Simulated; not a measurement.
Reactions of CH₅FSSn, SMILES `F[CH2][SnH2][SH]`.

Program: an electronic-structure code. Geometries: PBE0-D4/def2-TZVP. ΔE: electronic, gas phase. CCSD(T)/CBS adds triple-zeta CCSD(T) − MP2 to the extrapolated MP2 energy (def2 sets, frozen cores). This one scheme is used for every species. Functionals use def2-TZVPP. def2 core potentials past Kr. For Br, Sn outer-core shells are correlated without core-valence functions, which leaves a few kJ/mol of doubt a bond. Scalar relativity is left out up to krypton. One conformer a species, not always the lowest.

| reaction | B97M-V (eV) | CCSD(T)/CBS(def2) (eV) |
| --- | --- | --- |
| `F[CH2][SnH2][SH]` + H₂O → `[OH][SnH2][SH]` + `CF` | -0.71 | -0.59 |
| `F[CH2][SnH2][SH]` + CH₃NH₂ → `CNCF` + `[SH][SnH3]` | -0.27 | -0.13 |
| `F[CH2][SnH2][SH]` + HBr → `FCBr` + `[SH][SnH3]` | 0.11 | 0.25 |
| `F[CH2][SnH2][SH]` + PH₃ → `[PH2][SnH2][SH]` + `CF` | -0.77 | -0.76 |

Largest T1 diagnostic: 0.013, for `[OH][SnH2][SH]`.

Wall-clock times of runs on species here: PBE0-D4/def2-TZVP vibrational analysis (11 runs), 0.8 s to 1.9 min each. They ran on 2 to 4 threads of various AMD EPYC and Arm Neoverse processors (where recorded). Some shared hosts; development build.
